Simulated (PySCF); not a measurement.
Cards and structures have been mixed up. Pair them.

Structures:
1. `O=C/C(F)=C\F`
2. `C[NH][GaH-]1[Cl+][GaH2-][Cl+]1`
3. `C[Se]CC(C)(C)C`
4. `[H][In]([H])([H])(<-[N]#CC)<-[N]#CC`
5. `FC1=CC[C@@H]1C(F)=C(F)F`
6. `O=C1C=CC(=O)C1F`

Card P (geometry PBE0-D3(BJ)/def2-SVP):
* Rotational constants A, B, C: 1.917, 0.638, 0.548 GHz
* Static isotropic polarisability (B3LYP/def2-SVPD): 109.0 au
* HOMO energy (B3LYP/def2-SVPD): -6.53 eV
* Lowest triplet excitation (Tamm–Dancoff) (TDA B3LYP/def2-SVPD): 4.58 eV
* Vertical ionisation energy (ΔSCF B3LYP/def2-SVPD): 8.72 eV
* Lowest singlet excitation (TDDFT B3LYP/def2-SVPD): 4.92 eV (252 nm, f = 0.018)
* Point group: C1

Card Q (geometry PBE0-D3(BJ)/def2-SVP):
- Rotational constants A, B, C: 3.436, 0.934, 0.885 GHz
- Static isotropic polarisability (B3LYP/def2-SVPD): 105.2 au
- Point group: C1
- 13C chemical shifts (computed TMS as zero) by class (GIAO PBE0/pcSseg-1): 51.9 (1 C), 31.8 (3 C), 31.7 (1 C), 14.6 (1 C) ppm
- Vertical ionisation energy (ΔSCF B3LYP/def2-SVPD): 8.02 eV
- Dipole moment (B3LYP/def2-SVPD): 1.43 D
- Strongest line among the 10 lowest singlet transitions (TDDFT B3LYP/def2-SVPD): S4 at 5.95 eV (208 nm, f = 0.029)

Card R (geometry PBE0-D3(BJ)/def2-SVP):
- Rotational constants A, B, C: 4.327, 3.764, 2.013 GHz
- Dipole moment (PBE0-D3(BJ)/def2-SVP): 2.34 D
- Point group: Cs

Card S (geometry PBE0-D3(BJ)/def2-SVP):
* Rotational constants A, B, C: 32.263, 0.362, 0.362 GHz
* Static isotropic polarisability (CAM-B3LYP/def2-SVPD): 107.6 au
* Isotropic shieldings of nuclei other than C and H, by class (GIAO KT2/pcSseg-1 (def2-TZVP on In)): 4 (2 N) ppm
* Dipole moment (CAM-B3LYP/def2-SVPD): 0.09 D
* Lowest singlet excitation (TDDFT CAM-B3LYP/def2-SVPD): 6.48 eV (191 nm, f = 0.113)
* Strongest line among the 10 lowest singlet transitions (TDDFT CAM-B3LYP/def2-SVPD): S9 at 6.99 eV (177 nm, f = 0.308)

Card T (geometry PBE0-D3(BJ)/def2-SVP):
- Rotational constants A, B, C: 3.272, 2.223, 1.365 GHz
- Static isotropic polarisability (CAM-B3LYP/def2-SVPD): 62.5 au
- Vertical ionisation energy (ΔSCF CAM-B3LYP/def2-SVPD): 10.33 eV
- Dipole moment (CAM-B3LYP/def2-SVPD): 4.27 D
- Lowest singlet excitation (TDDFT CAM-B3LYP/def2-SVPD): 3.29 eV (377 nm, f = 0.000)
- Point group: Cs

Card U (geometry PBE0-D3(BJ)/def2-SVP):
- Rotational constants A, B, C: 2.363, 0.781, 0.770 GHz
- Static isotropic polarisability (CAM-B3LYP/def2-SVPD): 71.4 au
- Dipole moment (CAM-B3LYP/def2-SVPD): 2.42 D
- Point group: C1
- Strongest line among the 6 lowest singlet transitions (TDDFT CAM-B3LYP/def2-SVPD): S2 at 7.02 eV (177 nm, f = 0.142)
- Lowest singlet excitation (TDDFT CAM-B3LYP/def2-SVPD): 6.49 eV (191 nm, f = 0.008)
- HOMO energy (CAM-B3LYP/def2-SVPD): -8.75 eV

Each SMILES stands for a single optimised conformer of the isolated species (atoms past krypton carry core potentials, spin–orbit coupling is left out). Electronic properties by PySCF. NMR classes are plain means over equivalent atoms (diastereotopic ones count apart unless rotation or inversion swaps them), as if these changed places fast.

Task: Which card belongs to which structure?

Result: P = 2, Q = 3, R = 1, S = 4, T = 6, U = 5. What ties each card to its structure:
- 1 (card R), C3H2F2O, monoisotopic mass 92.0 u, 6 heavy atoms: an asymmetric top with C = 2.013 GHz, the highest such constant on the cards; dipole 2.34 D.
- 2 (card P), CH7Cl2Ga2N, monoisotopic mass 240.8 u, 6 heavy atoms: an asymmetric top with C = 0.548 GHz; polarisability 109.0 au for 116 electrons.
- 3 (card Q), C6H14Se, monoisotopic mass 166.0 u, 7 heavy atoms: 6 C in 4 classes; the least shielded carbon (51.9 ppm) is an sp3 carbon bound to selenium; an asymmetric top with C = 0.885 GHz; polarisability 105.2 au for 84 electrons; dipole 1.43 D. NMR values of atoms bound to Se lack the spin–orbit term that these neighbours bring.
- 4 (card S), C4H9InN2, monoisotopic mass 200.0 u, 7 heavy atoms: a nearly prolate symmetric top with C = 0.362 GHz, the lowest such constant on the cards; polarisability 107.6 au for 96 electrons; dipole 0.09 D.
- 5 (card U), C6H4F4, monoisotopic mass 152.0 u, 10 heavy atoms: an asymmetric top with C = 0.770 GHz; polarisability 71.4 au for 76 electrons; dipole 2.42 D.
- 6 (card T), C5H3FO2, monoisotopic mass 114.0 u, 8 heavy atoms: an asymmetric top with C = 1.365 GHz; polarisability 62.5 au for 58 electrons; dipole 4.27 D.

Wall time of the runs: PBE0/pcSseg-1 NMR shielding (21 atoms), 38 s; PBE0-D3(BJ)/def2-SVP geometry optimisation (6 runs, 8 to 21 atoms), 26 s to 3.7 min each; KT2/pcSseg-1 In:def2-TZVP NMR shielding (16 atoms), 97 s; TDDFT CAM-B3LYP/def2-SVPD (3 runs, 11 to 16 atoms), 64 s to 5.4 min each; TDDFT B3LYP/def2-SVPD (2 runs, 13 to 21 atoms), 1.9 to 2.4 min each. They ran on one thread of various AMD EPYC and Arm Neoverse processors (where recorded). The times give a sense of scale, and aren't a controlled comparison. Some hosts were shared with other jobs, which can slow a run.
